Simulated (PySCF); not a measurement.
Job file and geometry (Å, from GFN2-xTB) of an NMR shielding run on `[BH3-][P@H+]1CCC(F)=C1F`, C₄H₈BF₂P, PySCF 2.14.0, density-fitted response routines, GIAO PBE0/pcSseg-1 NMR shielding, non-relativistic, gas phase; density fitting, a coarse starting grid and PySCF grid level 2 are the driver's defaults:

```
{"job": {"kind": "nmr", "xc": "PBE0", "basis": "pcSseg-1"}, "charge": 0, "multiplicity": 1}
B      2.375807     0.040464    -0.890367
P      0.873616    -0.329114     0.228714
C     -0.266983     1.061606     0.669107
C     -1.710234     0.542821     0.637377
C     -1.712221    -0.708790    -0.183409
F     -2.897324    -1.185719    -0.583580
C     -0.534605    -1.279435    -0.426462
F     -0.345931    -2.407077    -1.119118
H      2.886607    -1.005207    -1.119028
H      3.048004     0.776825    -0.240455
H      1.869359     0.559376    -1.836542
H      0.994531    -0.973693     1.469284
H     -0.117593     1.828604    -0.095988
H     -0.001500     1.502596     1.630238
H     -2.073537     0.310398     1.643065
H     -2.395597     1.275287     0.205752
```

Problem. What does the program print?

Solution. 
```
coarse grid: 14192 points
cycle   1  E = -722.3213919013  dE =  1.177e+00  |g| = 6.689e-01  |ddm| = 3.630e+00
cycle   2  E = -722.2509391443  dE =  7.045e-02  |g| = 9.392e-01  |ddm| = 1.562e+00
cycle   3  E = -722.4183580130  dE = -1.674e-01  |g| = 1.291e-01  |ddm| = 9.115e-01
cycle   4  E = -722.4214287279  dE = -3.071e-03  |g| = 3.580e-02  |ddm| = 1.282e-01
cycle   5  E = -722.4217462830  dE = -3.176e-04  |g| = 6.949e-03  |ddm| = 4.263e-02
cycle   6  E = -722.4217571208  dE = -1.084e-05  |g| = 2.532e-03  |ddm| = 1.046e-02
cycle   7  E = -722.4217587423  dE = -1.621e-06  |g| = 4.969e-04  |ddm| = 2.929e-03
final grid: 134152 points
cycle   8  E = -722.4826038077  dE = -4.588e-05  |g| = 7.851e-03  |ddm| = 3.358e-02
cycle   9  E = -722.4825960489  dE =  7.759e-06  |g| = 1.043e-02  |ddm| = 1.501e-02
cycle  10  E = -722.4826186914  dE = -2.264e-05  |g| = 1.498e-03  |ddm| = 8.540e-03
cycle  11  E = -722.4826191157  dE = -4.243e-07  |g| = 2.207e-04  |ddm| = 1.490e-03
cycle  12  E = -722.4826191239  dE = -8.228e-09  |g| = 9.129e-05  |ddm| = 2.853e-04
cycle  13  E = -722.4826191256  dE = -1.746e-09  |g| = 3.288e-05  |ddm| = 1.109e-04
cycle  14  E = -722.4826191259  dE = -2.610e-10  |g| = 8.838e-06  |ddm| = 4.327e-05
converged SCF energy = -722.4826191259

GIAO shielding tensors (ppm)
atom      isotropic    diamagn.    paramagn.     s11        s22        s33       span
  0 B      150.348     188.859     -38.511    142.835    150.558    157.650     14.815
  1 P      350.635     966.680    -616.045    260.820    365.001    426.085    165.265
  2 C      169.034     256.755     -87.721    153.792    169.400    183.910     30.119
  3 C      157.686     252.045     -94.358    137.599    160.908    174.553     36.954
  4 C       27.511     254.762    -227.251    -48.259     56.714     74.077    122.336
  5 F      290.303     470.028    -179.725    183.282    254.498    433.129    249.847
  6 C       41.467     259.954    -218.488    -27.470     67.500     84.370    111.841
  7 F      338.132     471.091    -132.959    252.835    286.783    474.777    221.941
  8 H       30.494      28.030       2.464     26.853     28.976     35.653      8.800
  9 H       30.787      28.261       2.526     27.315     29.151     35.896      8.581
 10 H       30.848      28.690       2.158     27.319     29.854     35.371      8.052
 11 H       25.779      29.573      -3.794     22.509     23.526     31.303      8.795
 12 H       29.595      32.361      -2.767     24.511     28.558     35.716     11.205
 13 H       29.745      31.313      -1.569     25.379     27.291     36.563     11.184
 14 H       28.817      29.515      -0.698     24.803     26.874     34.774      9.971
 15 H       29.047      29.589      -0.542     24.530     27.110     35.501     10.971
```

Size and cost of the density-fitted run: 183 basis functions, 28 s wall time on 1 thread of an Arm Neoverse V2, shared host.
